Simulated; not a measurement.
`C=CC(=C)I` + NH₃ → `C=CC(=C)N` + HI  (substitution at a C–I bond)

Computed with an electronic-structure code on PBE0-D4/def2-TZVP structures; ΔE is electronic, products minus reactants. CCSD(T)/CBS adds triple-zeta CCSD(T) − MP2 to the extrapolated MP2 energy (def2 sets, frozen cores). This one scheme is used for every species. Elements past krypton have def2 core potentials. For I outer-core shells are correlated without core-valence functions, which leaves a few kJ/mol of doubt a bond. One conformer a species, not always the lowest.

```json
{"level": "MP2/def2-TZVPP", "ΔE (eV)": "0.12"}
{"level": "SCS-MP2/def2-TZVPP", "ΔE (eV)": "0.08"}
```

(1) What does CCSD(T)/CBS give? (Estimate.)

Largest T1 diagnostic among the species: 0.012.

Answers

(1) The calculation gave: +0.07 eV. The listed levels differ from it by 0.05, 0.01 eV.

From PBE to PBE0 (25 % exact exchange), in def2-TZVPP and without D4, ΔE moves by −0.04 eV. In def2-TZVPP, CCSD(T) changes the Hartree–Fock value by +0.23 eV (the triples alone add +0.05 eV) and MP2 changes it by +0.34 eV. The D4 term adds +0.06 eV with B3LYP and +0.03 eV with PBE0; it sums over pairs of atoms, weighted by their polarisabilities, and B3LYP, whose exchange is more repulsive, gets the larger term.

B3LYP here is the variant with VWN-RPA as its local correlation; programs differ in this.

CCSD(T)/CBS has its own doubt, a few kJ/mol and more with outer-core shells, so smaller differences from it don't rank the levels.

Wall times of runs on species here (2 to 12 atoms): PBE0-D4/def2-TZVPP single point (4 runs), 0.35 to 1.7 s each; PBE0-D4/def2-TZVP relaxation (4 runs), 2 to 14 s each; PBE0-D4/def2-TZVP vibrational analysis (3 runs), 3.6 to 99 s each; CCSD(T)/def2-TZVPP single point (4 runs), 0.8 to 66 s each. They ran on 2 to 4 threads of AMD EPYC 7R13 or AMD EPYC 9R45 (where recorded). Some hosts were shared, and the program was a development build.
